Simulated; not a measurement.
Reaction (formal exchange of groups at the Si–Al bond): `[SiH3][AlH][S][SiH3]` + `CC1(Cl)C=C1` → `[SiH3]C1(Cl)C=C1` + `[CH3][AlH][S][SiH3]`

Calculated with an electronic-structure code (gas phase, PBE0-D4/def2-TZVP geometries, no zero-point term in ΔE). CCSD(T)/CBS adds triple-zeta CCSD(T) − MP2 to the extrapolated MP2 energy (def2 sets, frozen cores). DFT in def2-TZVPP. B3LYP here is the variant with VWN-RPA as its local correlation; programs differ in this. Each species was taken in one conformer, which may not be the lowest.

```json
{"level": "r2SCAN-D4", "ΔE (eV)": "-0.20"}
{"level": "B3LYP-D4", "ΔE (eV)": "-0.22"}
{"level": "ωB97X-V", "ΔE (eV)": "-0.17"}
{"level": "ωB97M-V", "ΔE (eV)": "-0.27"}
{"level": "PBE0", "ΔE (eV)": "-0.09"}
{"level": "SCS-MP2/def2-TZVPP", "ΔE (eV)": "-0.25"}
{"level": "CCSD(T)/def2-TZVPP", "ΔE (eV)": "-0.18"}
{"level": "SCS-MP2/def2-QZVPP", "ΔE (eV)": "-0.27"}
```

Q: What does CCSD(T)/CBS give? (Best estimate.)

A: Computed: -0.21 eV. The listed levels differ from it by 0.01, -0.01, 0.04, -0.06, 0.12, -0.04, 0.03, -0.06 eV.

Largest T1 diagnostic among the species: 0.013.

CCSD(T)/CBS has its own doubt, a few kJ/mol and more with outer-core shells, so smaller differences from it don't rank the levels.

Wall times of runs on species here (10 to 11 atoms): PBE0-D4/def2-TZVPP single point (4 runs), 3 to 4.4 s each; PBE0-D4/def2-TZVP vibrational analysis (2 runs), 2.1 to 2.4 min each. They ran on 4 threads of various AMD EPYC, Arm Neoverse and Intel Xeon processors. The hosts were shared, and the program was a development build.
